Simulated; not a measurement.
Reaction (cleavage of the Si–As bond): `C[SiH2][AsH]O` + `N[SiH2]F` → `C[SiH2]N[SiH2]F` + `O[AsH2]`

Calculated with an electronic-structure code (gas phase, PBE0-D4/def2-TZVP geometries, no zero-point term in ΔE). CBS: MP2 limit from def2 TZ/QZ plus the TZ coupled-cluster correction, frozen cores. For As outer-core shells are correlated without core-valence functions, which leaves a few kJ/mol of doubt a bond. Scalar relativity is left out up to krypton. One conformer a species, not always the lowest.

```csv
species,SCS-MP2/def2-QZVPP energy (Eh)
`C[SiH2][AsH]O`,-2641.17703
`N[SiH2]F`,-445.99723
`C[SiH2]N[SiH2]F`,-775.52972
`O[AsH2]`,-2311.65884
```

Work out ΔE.

ΔE = (-775.52972) + (-2311.65884) − (-2641.17703) − (-445.99723) = -0.01430 Eh = -9.0 kcal/mol. CCSD(T)/CBS gives -7.5 kcal/mol.

Largest T1 diagnostic among the species: 0.012.

From PBE to PBE0 (25 % exact exchange), in def2-TZVPP and without D4, ΔE moves by −1.3 kcal/mol. In def2-TZVPP, CCSD(T) changes the Hartree–Fock value by +2.9 kcal/mol (the triples alone add +0.5 kcal/mol) and MP2 changes it by +2.9 kcal/mol.

Wall-clock times of runs on species here (5 to 13 atoms): PBE0-D4/def2-TZVPP single point (4 runs), 1.1 to 3.9 s each; CCSD(T)/def2-TZVPP single point (4 runs), 9 s to 4.8 min each. They ran on 2 to 4 threads of Arm Neoverse V1 (where recorded). Some hosts were shared with other jobs. The program was a development build.
